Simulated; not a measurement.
Basis-set extrapolation for C$_{2}$H$_{10}$Si$_{2}$ (`[SiH3]CC[SiH3]`) (PBE0-D4/def2-TZVP geometry, frozen core). Multiplicity 1, RHF reference.

```json
{"": "HF", "def2-TZVPP": "-659.466732", "def2-QZVPP": "-659.488787"}
{"": "MP2 correlation", "def2-TZVPP": "-0.616621", "def2-QZVPP": "-0.657022"}
{"": "CCSD(T) correlation", "def2-TZVPP": "-0.708683", "def2-QZVPP": "not run"}
```

Energies in hartree. Use E(X) = E(∞) + A·exp(−7.88·√X) for Hartree–Fock and E(X) = E(∞) + B·X^(−2.97) for correlation, with X = 3 and 4, and add CCSD(T) minus MP2 of the smaller set to the MP2 limit.

Task: What is the CCSD(T) energy at the basis-set limit?

Result: HF limit: -659.488787 + (-0.022055) × 0.13774 = -659.49182. MP2 limit: -0.657022 + (-0.040401) × 0.74074 = -0.68695. Higher-order term: -0.708683 − (-0.616621) = -0.09206. Total: -660.27083 hartree, 2.60 eV below CCSD(T)/def2-TZVPP.

Wall times of runs on this molecule (14 atoms): PBE0-D4/def2-QZVPP single point, 3.8 s; PBE0-D4/def2-TZVP vibrational analysis, 93 s. They ran on one NVIDIA H100 GPU, with 2 threads of AMD EPYC 7R13. The hosts and some GPUs were shared, so the times are rough. The program was a development build.
